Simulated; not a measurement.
The numbers below are computed, except where a source is named.
Species: Db. Configuration: [Rn] 5f14 6d3 7s2.

Code: a radial shooting solver on a logarithmic mesh with Libxc functionals. Model: scalar-relativistic Kohn-Sham, r2SCAN, spin-polarised, spherical densities, finite nucleus; open shells are filled with parallel spins first (spin-orbit coupling, left out, can overturn this in heavy ions); meta-GGA in the generalised Kohn-Sham scheme; Fermi nuclear charge, rms radius 5.96 fm (estimated from 0.836 A^(1/3) + 0.57 fm); hard spherical wall at 2.5 bohr.

Energy parts (hartree):
total: -39445.4223
kinetic: 49695.0582
electron-nucleus: -103029.3803
Hartree: 14494.7229
exchange-correlation: -605.8232

Orbitals (lengths in bohr, moments of r in powers of bohr; r(max) is where P^2 peaks; r(90%) holds 90 % of the orbital's charge):
| orbital | occ. | eigenvalue (hartree) | <1/r> | <r^4> | r(90%) | r(max) |
|---|---|---|---|---|---|---|
| 1s up | 1 | -5944.332 | 159.7 | 9.321e-08 | 0.0208 | 0.006211 |
| 1s down | 1 | -5944.332 | 159.7 | 9.321e-08 | 0.0208 | 0.006211 |
| 2s up | 1 | -1173.515 | 37.75 | 0.00001185 | 0.0730 | 0.03878 |
| 2s down | 1 | -1173.507 | 37.75 | 0.00001185 | 0.0730 | 0.03878 |
| 2p up | 3 | -919.2879 | 28.73 | 0.00001277 | 0.0743 | 0.03476 |
| 2p down | 3 | -919.2806 | 28.73 | 0.00001277 | 0.0743 | 0.03476 |
| 3s up | 1 | -308.0513 | 13.68 | 0.0004174 | 0.177 | 0.1111 |
| 3s down | 1 | -308.0506 | 13.68 | 0.0004174 | 0.177 | 0.1111 |
| 3p up | 3 | -239.3089 | 11.20 | 0.0005658 | 0.192 | 0.1175 |
| 3p down | 3 | -239.3079 | 11.20 | 0.0005658 | 0.192 | 0.1175 |
| 3d up | 5 | -191.5282 | 10.19 | 0.0004490 | 0.181 | 0.09695 |
| 3d down | 5 | -191.5238 | 10.19 | 0.0004490 | 0.181 | 0.09695 |
| 4s up | 1 | -83.78629 | 5.988 | 0.007928 | 0.367 | 0.2463 |
| 4s down | 1 | -83.78133 | 5.988 | 0.007928 | 0.367 | 0.2463 |
| 4p up | 3 | -61.42376 | 5.046 | 0.01200 | 0.408 | 0.2700 |
| 4p down | 3 | -61.42034 | 5.046 | 0.01200 | 0.408 | 0.2700 |
| 4d up | 5 | -43.12817 | 4.534 | 0.01469 | 0.431 | 0.2726 |
| 4d down | 5 | -43.12322 | 4.534 | 0.01469 | 0.431 | 0.2726 |
| 4f up | 7 | -25.26362 | 4.184 | 0.01421 | 0.429 | 0.2320 |
| 4f down | 7 | -25.25835 | 4.184 | 0.01420 | 0.429 | 0.2320 |
| 5s up | 1 | -19.08679 | 2.783 | 0.1248 | 0.728 | 0.4977 |
| 5s down | 1 | -19.06930 | 2.783 | 0.1249 | 0.728 | 0.4976 |
| 5p up | 3 | -11.86659 | 2.334 | 0.2183 | 0.838 | 0.5613 |
| 5p down | 3 | -11.85273 | 2.332 | 0.2185 | 0.839 | 0.5615 |
| 5d up | 5 | -5.44551 | 1.971 | 0.4109 | 0.984 | 0.6217 |
| 5d down | 5 | -5.43437 | 1.970 | 0.4085 | 0.983 | 0.6221 |
| 5f up | 7 | 0.38958 | 1.439 | 1.586 | 1.43 | 0.7273 |
| 5f down | 7 | 0.41847 | 1.451 | 1.515 | 1.40 | 0.7263 |
| 6s up | 1 | -1.96766 | 1.178 | 2.743 | 1.60 | 1.038 |
| 6s down | 1 | -1.91046 | 1.191 | 2.659 | 1.59 | 1.033 |
| 6p up | 3 | -0.26139 | 0.9477 | 4.919 | 1.85 | 1.273 |
| 6p down | 3 | -0.16514 | 0.9573 | 4.838 | 1.84 | 1.261 |
| 6d up | 3 | 1.40184 | 0.8245 | 7.376 | 2.00 | 1.552 |
| 6d down | 0 | 1.51356 | 0.8268 | 7.352 | 2.00 | 1.549 |
| 6f up | 0 | 3.38874 | 0.8956 | 9.096 | 2.10 | 1.787 |
| 6f down | 0 | 3.48312 | 0.8843 | 9.161 | 2.10 | 1.784 |
| 7s up | 1 | 2.29466 | 0.8954 | 9.707 | 2.12 | 1.844 |
| 7s down | 1 | 2.37006 | 0.8854 | 9.794 | 2.12 | 1.842 |
| 7p up | 0 | 3.80274 | 0.9379 | 9.741 | 2.15 | 1.944 |
| 7p down | 0 | 3.85651 | 0.9338 | 9.793 | 2.15 | 1.941 |
| 7d up | 0 | 5.77946 | 0.9815 | 9.338 | 2.18 | 2.021 |
| 7d down | 0 | 5.83367 | 0.9842 | 9.304 | 2.18 | 2.019 |

The highest occupied level is 7s down at 64.493 eV. The configuration is held as typed, so some empty levels lie below it. Spin moment in Bohr magnetons: 3. The electron density at the nucleus is 2.136e+07 e/bohr^3 (large components only). Summed over all electrons, <r^2> = 52.25 bohr^2, which gives a Langevin (diamagnetic) susceptibility term of -41.4 x 10^-6 cm^3/mol. The pressure on the wall is 5740 GPa. The spin density at the nucleus is -52.6 e/bohr^3 (1s -0.3, 2s -13.3, 3s 7.2, 4s 15.8, 5s 1.5, 6s -173.4, 7s 109.7).

Cost: the run behind this took 0.36 s (wall time) on one thread (processor not recorded).
